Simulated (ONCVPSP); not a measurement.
## Varying the ONCV potential for Po (Z = 84)

Base potential:

* Element: polonium (Po)
* Generator: ONCVPSP 4.0.1
* Type: optimised norm-conserving Vanderbilt (ONCV)
* Functional: PBE
* Relativity: scalar-relativistic
* Frozen core: [Xe] 4f14
* Valence charge: 16
* Reference configuration: 5d10 6s2 6p4
* Partial waves: 6s: rc 1.85 bohr, ncon 3, nbas 8, qcut 3.3 1/bohr, 1 projector; 6p: rc 2.55 bohr, ncon 5, nbas 8, qcut 2.6 1/bohr, 2 projectors, debl 2 Ha; 5d: rc 1.40 bohr, ncon 3, nbas 8, qcut 13 1/bohr, 3 projectors, debl 2.1 Ha
* Local potential: polynomial inside 1.05 bohr (lpopt 2, dvloc0 2 Ha)
* Core correction: polynomial model core, fcfact 0.45

All-electron outer shells of the reference configuration (PBE, scalar-relativistic, ld1.x):

```
shell  level (eV)  outermost node (bohr)  outermost maximum (bohr)
   5s     -171.91                   0.43                      0.76
   5p     -106.19                   0.47                      0.83
   5d      -33.23                   0.50                      0.99
   6s      -16.91                   0.96                      1.79
   6p       -5.62                   1.11                      2.30
```

Cutoffs, loose and tight: the cutoffs (Ha) at which the residual kinetic energy of the hardest occupied pseudo-wave falls to 1 and 0.1 mHa per electron. They do not see the model core or the augmentation charge, which bear on the density cutoff. Test errors are all-electron minus pseudo excitation energies from the reference, over the configurations 5d10 6s2 6p3; 5d10 6s2 6p2; 5d10 6s2 6p1; 5d10 6s1 6p4. A dash means not determined; rows that change the core or the reference have their own tests.

1 further variants are left out, since the program set their typed debl aside.

A true bound ghost makes a file unfit for plane-wave use even where its test errors are small: the radial tests pick states by their node count and pass the ghost by.

| change | outcome | cutoff, loose | cutoff, tight | bound ghosts | GHOST(+) flags above zero | largest test error (meV) |
| --- | --- | --- | --- | --- | --- | --- |
| base | generated | 39 Ha | 59 Ha | s | p | -32 |
| p: debl 0.25 | generated | 39 Ha | 59 Ha | s | p | -33 |
| p: debl 0.35 | generated | 39 Ha | 59 Ha | s | p | -33 |
| p: debl 0.55 | generated | 39 Ha | 59 Ha | s | p | -33 |
| p: debl 0.8 | generated | 39 Ha | 59 Ha | s | p | -33 |
| p: debl 1.2 | generated | 39 Ha | 59 Ha | s | p | -33 |
| p: debl 1.65 | generated | 39 Ha | 59 Ha | s | p | -32 |
| p: debl 2.6 | generated | 39 Ha | 59 Ha | s | p | -31 |
| p: debl 3.3 | generated | 39 Ha | 59 Ha | s | p | -30 |
| p: debl 4.9 | generated | 39 Ha | 59 Ha | s | p | -27 |

Reading the sweep of the debl of the p channel (base included, trends over the rows without a ghost): Bound ghosts are found at 0.25, 0.35, 0.55, 0.8, 1.2, 1.65, 2, 2.6, 3.3, 4.9 Ha. Every judged row has one, so this setting neither creates nor removes them.

Time and hardware: 10 timed runs behind this took 5.4 to 5.9 s of wall time each (median 5.5 s), on one thread (processor not recorded).
